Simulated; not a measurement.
A geometry optimisation was started from the structure below. SiH2F, start shape: trigonal planar.

```xyz
4

Si     0.0337     0.0583     0.0000
H      1.5047     0.0583     0.0000
H     -0.7019     1.3323     0.0000
F     -0.8365    -1.4489     0.0000
```
Charge 0, spin multiplicity 2.

Q: Where does a relaxation with frozen-core CCSD(T)/def2-TZVP, unrestricted as run take it?

A: After 6 energy evaluations the energy has fallen by 7.30 kcal/mol and the intended bonds are there, in a shape that is trigonal planar. The end point (C2v): first-order saddle, 1120i cm⁻¹. The lowest imaginary mode moves mainly H2, H3. The symmetry of the start probably held the run here.
Followed downhill from there, the structure relaxes by a further 14.5 kcal/mol and now the bonds are those of the previous point, in a shape that is pyramidal, angles summing to 328° (now against before: sorted bond angles differing by up to 18°). The end point (Cs): minimum.

Final distances Si1–H2 1.484 Å, Si1–H3 1.484 Å, Si1–F4 1.605 Å; angles at Si1 108, 108, 111°.

At the end point <S²> of the reference = 0.75. Bonds are judged by distance (1.2 times the sum of covalent radii, 1.32 for bridging hydrogen, 1.5 where pieces are held stiffly; atoms across a flat four-ring of two O, N, S or halogen bridges, and doubly bridged s-block atoms, are not joined).
